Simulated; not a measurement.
Exchange energies: the exact (Fock) value of the Kohn-Sham orbitals and density-functional approximations, in hartree. Species: Gd3+ [Xe] 4f7; N [He] 2s2 2p3; Sb3+ [Kr] 4d10 5s2; Eu+ [Xe] 4f7 6s1; P3+ [Ne] 3s2. All-electron calculation, non-relativistic Kohn-Sham, exchange-only PBE, spin-polarised, spherical densities, point nucleus. Program: a radial shooting solver on a logarithmic mesh with Libxc functionals. Every spin shell is full or empty, so the densities are truly spherical. Functionals are evaluated on that one density, not self-consistently.

functional      Gd3+         N      Sb3+       Eu+       P3+
exact       -235.729  -6.55837  -162.906  -230.153  -21.6133
LDA          -225.80   -5.8692   -155.04   -220.49   -19.831
B88          -236.09   -6.5631   -162.95   -230.60   -21.627
PBE          -235.07   -6.5201   -162.22   -229.60   -21.510
PBEsol       -231.20   -6.2749   -159.24   -225.79   -20.845
PW91         -236.03   -6.5447   -162.90   -230.54   -21.599
PW86         -235.28   -6.6148   -162.60   -229.83   -21.754
OPTX         -239.67   -6.5645   -164.96   -234.03   -21.620
SOGGA        -231.17   -6.2689   -159.22   -225.77   -20.836
APBE         -236.63   -6.6114   -163.42   -231.14   -21.766
revTPSS      -233.79   -6.5671   -161.41   -228.34   -21.533
SCAN         -236.16   -6.5702   -163.18   -230.66   -21.669
r2SCAN       -235.57   -6.5624   -162.74   -230.07   -21.615
Tao-Mo       -234.00   -6.5896   -161.59   -228.56   -21.607
MVS          -236.04   -6.5520   -163.02   -230.51   -21.553

Time and hardware: 5 timed runs behind this took 0.09 to 0.26 s of wall time each (median 0.2 s), on one thread (processor not recorded).
